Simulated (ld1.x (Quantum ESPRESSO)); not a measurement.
francium (Fr): ultrasoft pseudisation with LDA (PZ), scalar-relativistic reference atom.

Fr (Z = 87), ultrasoft, made with ld1.x (Quantum ESPRESSO) 7.5 (LDA (PZ), scalar-relativistic). Core [Xe] 4f14 5d10, reference 6s2 6p6 6d0 7s1 7p0. Waves: 6s (bound): rcut 2.80, rcutus 3.25 bohr; 7s (bound): rcut 2.80, rcutus 3.25 bohr; 6p (bound): rcut 3.30, rcutus 4.00 bohr; 7p (bound, empty): rcut 3.30, rcutus 4.00 bohr; 6d (bound, empty): rcut 4.00, rcutus 4.35 bohr; 6d channel at 1.15 Ry: rcut 4.00, rcutus 4.35 bohr. Local part: all-electron potential smoothed inside 4.05 bohr (lloc = -1). Core correction: a·sin(br)/r model core inside 2.85 bohr. Augmentation charge: PSQ, radius 3.05 bohr.

All-electron outer shells of the reference configuration (LDA (PZ), scalar-relativistic, ld1.x):

```
shell  level (eV)  outermost node (bohr)  outermost maximum (bohr)
   5p     -143.56                   0.44                      0.79
   5d      -57.70                   0.47                      0.91
   6s      -28.70                   0.88                      1.58
   6p      -12.34                   1.01                      1.93
   7s       -2.34                   2.12                      4.52
   7p       -0.65                   2.80                      6.83
   6d       -0.31                   1.29                      4.36
```

What the tests gave:

| Quantity | Value |
| --- | --- |
| Cutoffs needed | 8 Ry and 10 Ry (the cutoffs (Ry, on a coarse ladder) from which the occupation-weighted sum of valence levels, in a spherical-Bessel basis at the reference potential, stays within 10 and 1 mRy of its value at 400 Ry) |
| Ghost test | no extra level below or beside the all-electron valence levels (s, p, d tested) (spherical-Bessel basis up to 400 Ry, 20 bohr box) |
| Configuration tests | test run stopped at test 3 of 9 (negative rho), 1 before it not solved; not counted: 6s2 6p6 6d0 7s0 7p0 (solver errors, printed error -326 eV) |
| Lowest eigenvalue of the overlap operator | 0.09 (p channel) |
| Density cutoff estimated by the generator | 44 Ry |

Generation and tests took about 1.5 s on one core of a shared server CPU.
